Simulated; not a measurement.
Values are calculated unless marked as measured or tabulated.
Correlation energies from several functionals, in hartree. Species: N [He] 2s2 2p3; Sb [Kr] 4d10 5s2 5p3; Tl3+ [Xe] 4f14 5d10; Mt4+ [Rn] 5f14 6d5. Level of theory: non-relativistic Kohn-Sham, r2SCAN, spin-polarised, spherical densities, point nucleus; meta-GGA in the generalised Kohn-Sham scheme (a radial shooting solver on a logarithmic mesh with Libxc functionals). Every spin shell is full or empty, so the densities are truly spherical. Functionals are evaluated on that one density, not self-consistently.

functional         N       Sb     Tl3+     Mt4+
PW92        -0.42656  -4.8339  -8.3088  -11.601
VWN5        -0.42898  -4.8554  -8.3429  -11.647
PZ          -0.42092  -4.8307  -8.3156  -11.612
Chachiyo    -0.41284  -4.7692  -8.2200  -11.485
PBE         -0.17914  -2.7041  -4.8980  -7.0181
PBEsol      -0.21512  -3.0594  -5.4730  -7.7956
P86         -0.19621  -3.0668  -5.4920  -7.8370
PW91        -0.19738  -2.9209  -5.2542  -7.5052
AM05        -0.38034  -4.5060  -7.8371  -11.014
OP (B88)    -0.19367  -2.4748  -4.2404  -5.8278
TPSS        -0.18410  -2.7047  -4.8956  -7.0106
revTPSS     -0.19236  -2.7382  -4.9331  -7.0543
SCAN        -0.18019  -2.6981  -4.9018  -7.0509
r2SCAN      -0.18127  -2.7142  -4.9153  -7.0492
B95         -0.19093  -3.2836  -6.0855  -8.8038

Cost: 4 timed runs behind this needed 0.1 to 0.35 s of wall time each, on one thread (processor not recorded).
